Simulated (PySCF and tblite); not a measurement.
Results of a calculation; reference values are marked as such.
System: C₅H₇FSi, numbered as in [F:1][C:2]1=[CH:3][C@H:4]([SiH3:5])[CH:6]=[CH:7]1.

For the shift of Si5 from C4 to C6: electronic barrier 13.43 kcal/mol, zero-point change -0.16 kcal/mol, thermal and entropy terms at 400 K a further 0.86 kcal/mol (symmetry numbers apart). The minimum is C1, the saddle Cs. Level: PBE0/pcSseg-1 + D3(BJ) on PBE0-D3(BJ)/def2-SVP stationary points, with GFN2-xTB thermal terms. Rate constants are transition-state-theory values, counting equivalent paths, without tunnelling. (PySCF 2.14 with density fitting, tblite 0.8.)

Q: How many equivalent paths lead out of the minimum?

A: 1: the symmetry number of the minimum is 1, that of the saddle displaced along its mode 1.

Q: Work out the rate at 400 K.

A: ΔG‡ = 14.13 kcal/mol; k_B T/h = 8.3×10¹² s⁻¹; exp(−ΔG‡/RT) = 1.9×10⁻⁸; times 1 gives k = 1.6×10⁵ s⁻¹. Wigner's tunnelling factor for the 268i cm⁻¹ mode would be 1.04.

The calculation behind this (14 atoms in its input) took 3.6 min on one thread of Arm Neoverse N1, with a peak memory of 0.77 GiB. The host was shared with other jobs.
